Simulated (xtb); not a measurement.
xtb input (GFN-FF):

```bash
xtb mol.xyz --gfnff --opt tight --chrg 0 --uhf 0
```
mol.xyz:
```
5

Br     0.45647256     0.12021248     0.60563609
H     -0.45395635    -0.03537001    -0.50943068
O     -1.56158892    -0.33487649    -1.98762557
H     -1.95477863    -1.21478797    -1.96895628
H     -1.07509338    -0.27826687    -2.81787152
```

Output:

```
           -------------------------------------------------
          |                Calculation Setup                |
           -------------------------------------------------

molecular fragmentation (1/2 indicates fragments):
11222
# atoms in fragment 1/2:     2     3
 fragment masses (1/2) :       80.91       18.02
CMA distance (Bohr)    :   6.309
constraining FC (au)   :  0.0500

          ==================== Thresholds ====================
          CN  :   150.00000
          rep :   500.00000
          disp:  2500.00000
          HB1 :   250.00000
          HB2 :   450.00000

          Pauling EN used:
          Z : 1  EN :  2.20
          Z : 8  EN :  3.44
          Z :35  EN :  2.96
          electric field strengths (au): 0.000

           -------------------------------------------------
          |           Force Field Initialization            |
           -------------------------------------------------

          distances ...
          ----------------------------------------
          generating topology and atomic info file ...
          pair mat ...
          computing topology distances matrix with Floyd-Warshall algo ...
          making topology EEQ charges ...
          #fragments for EEQ constrain: 2
          ----------------------------------------
          generating topology and atomic info file ...
          pair mat ...
          computing topology distances matrix with Floyd-Warshall algo ...
          making topology EEQ charges ...
          rings ...
          # BATM   0
          # H in HB   3

  atom   neighbors  erfCN metchar sp-hybrid imet pi  qest     coordinates
    1  Br      1    0.98   0.00         0    0    0  -0.079    0.862608    0.227169    1.144486
    2  H       1    0.98   0.00         0    0    0   0.079   -0.857853   -0.066840   -0.962684
    3  O       2    1.92   0.00         3    0    0  -0.571   -2.950975   -0.632825   -3.756068
    4  H       1    0.97   0.00         0    0    0   0.285   -3.693996   -2.295617   -3.720788
    5  H       1    0.97   0.00         0    0    0   0.285   -2.031632   -0.525848   -5.325005

          #atoms :   5
          #bonds :   3
          #angl  :   1
          #tors  :   0
          #nmol  :   2
          #optfrag :   2
           -------------------------------------------------
          |                   G F N - F F                   |
          |          A general generic force-field          |
[...]
------------------------------------------------------------------------
 total energy gain   :        -0.0002066 Eh       -0.1297 kcal/mol
 total RMSD          :         0.0768773 a0        0.0407 Å
 total power (kW/mol):        -0.1084995 (step) -314.1491 (real)
------------------------------------------------------------------------

 ANCopt (total)                0 d,  0 h,  0 min,  0.002 sec
 optimizer setup                ...        0 min,  0.000 sec ( 10.798%)
 model hessian                  ...        0 min,  0.000 sec (  9.576%)
 ANC generation                 ...        0 min,  0.000 sec ( 11.656%)
 coordinate transformation      ...        0 min,  0.000 sec (  2.483%)
 single point calculation       ...        0 min,  0.000 sec ( 18.729%)
 optimization log               ...        0 min,  0.000 sec ( 11.742%)
 hessian update                 ...        0 min,  0.000 sec (  0.811%)
 rational function              ...        0 min,  0.000 sec ( 22.199%)

================
 final structure:
================
5
 xtb: 6.7.1
Br           0.47607779175194        0.10106994000178        0.60483393607350
H           -0.48928533581917        0.02714596844869       -0.47707273851989
O           -1.57451363487367       -0.34056959395654       -2.00729937429850
H           -1.94396287646396       -1.23736330003156       -1.97151151036115
H           -1.05726066459517       -0.29337187446238       -2.82719827289391

 Bond Distances (Angstroems)
 ---------------------------
Br1-H2=1.4519        H2-Br1=1.4519        O3-H4=0.9706         O3-H5=0.9706         H4-O3=0.9706         H5-O3=0.9706
 O  H  Rav=0.9706 sigma=0.0000  Rmin=0.9706  Rmax=0.9706     2
 Br H  Rav=1.4519 sigma=0.0000  Rmin=1.4519  Rmax=1.4519     1

 selected bond angles (degree)
 --------------------
H5-O3-H4=106.20

 selected dihedral angles (degree)
 ---------------------------------

 CMA Distance (Angstroems)
 ---------------------------
R(CMA):  3.3680
           -------------------------------------------------
          |                Final Singlepoint                |
           -------------------------------------------------
         :::::::::::::::::::::::::::::::::::::::::::::::::::::
         ::                     SUMMARY                     ::
         :::::::::::::::::::::::::::::::::::::::::::::::::::::
         :: total energy              -0.447923211620 Eh    ::
         :: gradient norm              0.003869970877 Eh/a0 ::
         ::.................................................::
         :: bond energy               -0.385985137242 Eh    ::
         :: angle energy               0.000831738743 Eh    ::
         :: torsion energy             0.000000000000 Eh    ::
         :: repulsion energy           0.034482660680 Eh    ::
         :: electrostat energy        -0.093138371755 Eh    ::
         :: dispersion energy         -0.000870383758 Eh    ::
         :: HB energy                 -0.003243718289 Eh    ::
         :: XB energy                  0.000000000000 Eh    ::
         :: bonded atm energy          0.000000000000 Eh    ::
         :: external energy            0.000000000000 Eh    ::
         :: add. restraining           0.000000000000 Eh    ::
         :: total charge               0.000000000000 e     ::
         :::::::::::::::::::::::::::::::::::::::::::::::::::::

           -------------------------------------------------
          |                Property Printout                |
           -------------------------------------------------

molecular dipole:
                 x           y           z       tot (Debye)
 q only:       -0.143      -0.520      -0.722       2.290
           -------------------------------------------------
          |                Geometry Summary                 |
           -------------------------------------------------

      molecular mass/u    :       98.9267550
   center of mass at/Å    :        0.0943202       0.0112346       0.1101329
  moments of inertia/u·Å² :        0.1663491E+01   0.1698469E+03   0.1706121E+03
rotational constants/cm⁻¹ :        0.1013389E+02   0.9925192E-01   0.9880677E-01

 * 3 selected distances

     #   Z          #   Z                                           value/Å
     1  35 Br       2   1 H                                       1.4518654 (max)
     3   8 O        4   1 H                                       0.9705734
     3   8 O        5   1 H                                       0.9705734 (min)

 * 2 distinct bonds (by element types)

   Z      Z             #   av. dist./Å        max./Å        min./Å
   1 H    8 O           2     0.9705734     0.9705734     0.9705734
   1 H   35 Br          1     1.4518654     1.4518654     1.4518654

optimized geometry written to: xtbopt.xyz

           -------------------------------------------------
          | TOTAL ENERGY               -0.447923211620 Eh   |
          | GRADIENT NORM               0.003869970877 Eh/α |
           -------------------------------------------------
########################################################################
[WARNING] Runtime exception occurred
-1- gfnff_setup: Could not read topology file.
########################################################################

------------------------------------------------------------------------
------------------------------------------------------------------------
 total:
Note: The following floating-point exceptions are signalling: IEEE_UNDERFLOW_FLAG IEEE_DENORMAL
normal termination of xtb
 SCF:
 ANC optimizer:
```
